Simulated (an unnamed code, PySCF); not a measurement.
System: C₂H₄O (charge 0, singlet). SMILES: C=CO
Geometry: optimised at B3LYP-D3(BJ)/def2-TZVP (unnamed code); planar anti conformer (O–H pointing away from the C=C bond), not the more stable syn one.

Harmonic wavenumbers (cm⁻¹) at HF/3-21G (unnamed code, at its own minimum) and at B3LYP-D3(BJ)/def2-TZVP (PySCF, at the structure above). Modes are numbered in rising order, 15 in all, and paired by that order; shown are modes over 250 cm⁻¹ at B3LYP-D3(BJ)/def2-TZVP that lie over 6 % from every other mode at both levels, one of each degenerate set, at most eight drawn at random. The second level is harmonic too, so this factor is not the one that brings values to measured fundamentals.

```json
[
 {"mode": "1", "HF/3-21G (x)": "109", "B3LYP-D3(BJ)/def2-TZVP (y)": "271"},
 {"mode": "3", "HF/3-21G (x)": "785", "B3LYP-D3(BJ)/def2-TZVP (y)": "716"},
 {"mode": "7", "HF/3-21G (x)": "1220", "B3LYP-D3(BJ)/def2-TZVP (y)": "1144"},
 {"mode": "10", "HF/3-21G (x)": "1603", "B3LYP-D3(BJ)/def2-TZVP (y)": "1443"},
 {"mode": "11", "HF/3-21G (x)": "1894", "B3LYP-D3(BJ)/def2-TZVP (y)": "1729"},
 {"mode": "15", "HF/3-21G (x)": "3923", "B3LYP-D3(BJ)/def2-TZVP (y)": "3836"}
]
```

Question: Fit one scale factor, y = λ·x, by least squares, and use it for mode 2, which lies at 511 cm⁻¹ at HF/3-21G.

Answer: λ = Σxy/Σx² = 22623762/23663280 = 0.9561; the rows scatter about it by 93 cm⁻¹ (root mean square). Prediction for mode 2: 489 cm⁻¹. The wavenumber at B3LYP-D3(BJ)/def2-TZVP is 486 cm⁻¹, so the fit misses by +3 cm⁻¹, against +25 cm⁻¹ without it. The fit is meant for this molecule alone.
